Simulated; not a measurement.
Reactions of `C[SiH2][CH2][GaH][SiH3]`.

Computed with an electronic-structure code on PBE0-D4/def2-TZVP structures; ΔE is electronic, products minus reactants. CCSD(T)/CBS adds triple-zeta CCSD(T) − MP2 to the extrapolated MP2 energy (def2 sets, frozen cores). This one scheme is used for every species. DFT in def2-TZVPP. Elements past krypton have def2 core potentials. For Ga, Ge, Sb outer-core shells are correlated without core-valence functions, which leaves a few kJ/mol of doubt a bond. Scalar relativity is left out up to krypton. One conformer a species, not always the lowest.

```csv
reaction,ωB97X-V (eV),MP2/CBS(def2) (eV),r2SCAN-D4 (eV),CCSD/CBS(def2) (eV),CCSD(T)/CBS(def2) (eV)
`C[SiH2][CH2][GaH][SiH3]` + NH₃ → `N[CH2][GaH][SiH3]` + `C[SiH3]`,1.06,1.23,1.14,1.13,1.16
`C[SiH2][CH2][GaH][SiH3]` + `[CH3][GeH3]` → `C[SiH2][CH2][GeH3]` + `[CH3][GaH][SiH3]`,0.10,0.11,0.11,0.10,0.11
`C[SiH2][CH2][GaH][SiH3]` + `[SiH3]P` → `[SiH3][PH][GaH][SiH3]` + `C[SiH2]C`,-0.64,-0.68,-0.72,-0.64,-0.65
`C[SiH2][CH2][GaH][SiH3]` + H₂ → SiH₄ + `C[SiH2][CH2][GaH2]`,-0.05,0.03,0.04,-0.04,0.02
`C[SiH2][CH2][GaH][SiH3]` + `C=CS` → `C=CS[SiH2]C` + `[CH3][GaH][SiH3]`,-0.48,-0.50,-0.50,-0.47,-0.47
`C[SiH2][CH2][GaH][SiH3]` + `[OH][SbH2]` → `C[SiH2][CH2][GaH2]` + `[SiH3][O][SbH2]`,-0.82,-0.87,-0.75,-0.84,-0.80
`C[SiH2][CH2][GaH][SiH3]` + H₂S → `[SiH3]S` + `C[SiH2][CH2][GaH2]`,-0.37,-0.42,-0.35,-0.35,-0.34
`C[SiH2][CH2][GaH][SiH3]` + `O[Si](O)(Cl)Cl` → `O[Si](Cl)(Cl)O[SiH3]` + `C[SiH2][CH2][GaH2]`,-0.89,-0.94,-0.82,-0.92,-0.88
```

Largest T1 diagnostic: 0.014, for `[OH][SbH2]`.

Wall times of runs on species here (2 to 16 atoms): PBE0-D4/def2-TZVPP single point (21 runs), 0.05 to 9.5 s each on 2 to 4 threads, plus one NVIDIA H100 GPU for 3 of the runs; PBE0-D4/def2-TZVP vibrational analysis (18 runs), 0.15 s to 3.8 min each on 2 to 4 threads, plus one NVIDIA H100 GPU for one of the runs. They ran on various AMD EPYC, Arm Neoverse and Intel Xeon processors (where recorded). Some hosts and some GPUs were shared with other jobs. The program was a development build.
